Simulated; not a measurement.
Gas-phase electronic energies from the program, PBE0-D4/def2-TZVP geometries. CCSD(T)/CBS is the MP2 limit (def2-TZVPP, def2-QZVPP) plus CCSD(T) − MP2 in def2-TZVPP, frozen cores. DFT in def2-TZVPP. B3LYP here is the variant with VWN-RPA as its local correlation; programs differ in this. HSE06 is defined as in plane-wave codes. For Ge outer-core shells are correlated without core-valence functions, which leaves a few kJ/mol of doubt a bond. Scalar relativity is left out up to krypton. Each species was taken in one conformer, which may not be the lowest.

Reaction (formal exchange of groups at a C–N bond): `CC[N]([AlH2])[SiH3]` + `[SH][GeH]` → `C[CH2][Ge][SH]` + `[AlH2][NH][SiH3]`

| level | ΔE (kJ/mol) | difference from CCSD(T)/CBS |
| --- | --- | --- |
| LDA (SPW92) | -58.6 | 9.5 |
| PBE-D4 | -61.8 | 6.3 |
| revPBE-D4 | -58.1 | 10.0 |
| BLYP-D4 | -59.4 | 8.7 |
| r2SCAN-D4 | -65.2 | 2.9 |
| B97M-V | -57.9 | 10.2 |
| PBE0-D4 | -61.9 | 6.2 |
| B3LYP-D4 | -60.0 | 8.1 |
| r2SCANh-D4 | -65.0 | 3.1 |
| r2SCAN0-D4 | -64.5 | 3.6 |
| HSE06-D4 | -62.1 | 6.0 |
| CAM-B3LYP-D4 | -59.1 | 9.0 |
| ωB97X-V | -58.8 | 9.3 |
| B2PLYP | -65.3 | 2.8 |
| PBE-QIDH | -65.8 | 2.3 |
| PBE | -64.2 | 3.9 |
| revPBE | -66.0 | 2.1 |
| BLYP | -64.2 | 3.9 |
| r2SCAN | -66.2 | 1.9 |
| PBE0 | -64.0 | 4.1 |
| r2SCANh | -66.0 | 2.1 |
| r2SCAN0 | -65.6 | 2.5 |
| HSE06 | -64.0 | 4.1 |
| CAM-B3LYP | -61.2 | 6.9 |
| LC-ωPBE | -63.7 | 4.4 |
| RPA@PBE/def2-TZVPP | -55.5 | 12.6 |
| HF/def2-SVP | -47.0 | 21.1 |
| MP2/def2-SVP | -52.0 | 16.1 |
| CCSD/def2-SVP | -43.7 | 24.4 |
| CCSD(T)/def2-SVP | -43.0 | 25.1 |
| HF/def2-TZVPP | -57.4 | 10.7 |
| MP2/def2-TZVPP | -70.6 | -2.5 |
| SCS-MP2/def2-TZVPP | -65.2 | 2.9 |
| CCSD/def2-TZVPP | -62.8 | 5.3 |
| CCSD(T)/def2-TZVPP | -63.3 | 4.8 |
| HF/def2-QZVPP | -56.9 | 11.2 |
| MP2/def2-QZVPP | -73.1 | -5.0 |
| SCS-MP2/def2-QZVPP | -67.7 | 0.4 |
| MP2/CBS(def2) | -75.4 | -7.3 |
| CCSD/CBS(def2) | -67.6 | 0.5 |
| CCSD(T)/CBS | -68.1 | 0 |

(1) What do rigid-rotor, harmonic-oscillator terms from PBE0-D4/def2-TZVP frequencies (298.15 K, 1 bar) make of the CCSD(T)/CBS value? (Estimate.)

Largest T1 diagnostic among the species: 0.015.

Results:

(1) The program gave: ΔZPE = +4.2 kJ/mol, ΔH = -63.4 kJ/mol, ΔS = 6 J/(mol·K), ΔG = -65.2 kJ/mol. Modes under 50 cm⁻¹ make the entropy rough.

At CCSD(T), def2-SVP lies +25.1 kJ/mol from the extrapolated value and def2-TZVPP +4.8 kJ/mol. The D4 term adds +3.4 kJ/mol with B3LYP and +2.1 kJ/mol with PBE0; it sums over pairs of atoms, weighted by their polarisabilities, and B3LYP, whose exchange is more repulsive, gets the larger term. Leaving LDA and LC-ωPBE aside and taking each functional with its dispersion term where it has one, the values spread over 7.9 kJ/mol, from PBE-QIDH to B97M-V. LDA lies +5.6 kJ/mol from PBE without D4.

CCSD(T)/CBS has its own doubt, a few kJ/mol and more with outer-core shells, so smaller differences from it don't rank the levels.

Wall times of runs on species here (4 to 15 atoms): revPBE-D4/def2-TZVPP single point (4 runs), 0.95 to 3.1 s each; CCSD(T)/def2-SVP single point (4 runs), 1.3 to 10 s each; B3LYP-D4/def2-TZVPP single point (4 runs), 1.5 to 10 s each; r2SCANh-D4/def2-TZVPP single point (4 runs), 2.2 to 9 s each; PBE0-D4/def2-TZVP relaxation (4 runs), 8.5 to 42 s each; PBE0-D4/def2-TZVP vibrational analysis (4 runs), 21 s to 5.6 min each. They ran on 2 to 4 threads of Arm Neoverse V1 or Intel Xeon 6975P-C (where recorded). Some hosts were shared, so the times are rough. The program was a development build.
